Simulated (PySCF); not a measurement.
## Gas-phase basicity (−ΔG): calculation against experiment

Level of theory: ωB97X-D3(BJ)/def2-TZVP single points in PySCF, grid level 2; every species was optimised with PBE0-D3(BJ)/def2-SVP. Zero-point and thermal terms (298.15 K, 1 bar) come from unscaled PBE0-D3(BJ)/def2-SVP harmonic frequencies, with soft modes damped to free rotors in the entropy.

```csv
molecule,computed / kJ/mol,measured / kJ/mol,difference
S=C=S (CS2),669,658,12
"1,1,1-trifluoroacetone, CC(=O)C(F)(F)F (C3H3F3O)",706,692,14
"arsine, [AsH3] (AsH3)",737,712,25
C=CC#N (C3H3N),769,754,15
"2-methoxypropane, COC(C)C (C4H10O)",804,797,7
"dimethyl sulfide, CSC (C2H6S)",815,801,13
"cyclopropylamine, NC1CC1 (C3H7N)",887,870,17
"piperidine, C1CCNCC1 (C5H11N)",935,921,14
"1-methylimidazole, Cn1ccnc1 (C4H6N2)",946,928,18
CN(C)CCCN (C5H14N2),938,975,-37
```

Measured values: NIST Chemistry WebBook, evaluated or the median of agreeing entries. Evaluated proton affinities, basicities and acidities carry uncertainties of about 8 kJ/mol, some more. Mean signed difference 9.9 kJ/mol, mean absolute 17.3 kJ/mol, over these rows.

N,N-dimethyl-1,3-propanediamine, furan: the gap is larger than usual, and may come from another state, site, conformer or species, from the functional or basis, or from an outlying measurement.

Problem. What do calculation and experiment give for furan, `c1ccoc1` (C4H4O)?

Solution. Computed 804 kJ/mol, measured 771 kJ/mol.

Differences come from unrounded values, so a last digit can differ from that of the printed terms.

Time and hardware: 11 timed runs behind this (inputs of 3 to 21 atoms) took 22 s to 68 min of wall time each (median 8.7 min), on one thread of various Arm Neoverse and Intel Xeon processors. The hosts were shared with other jobs.
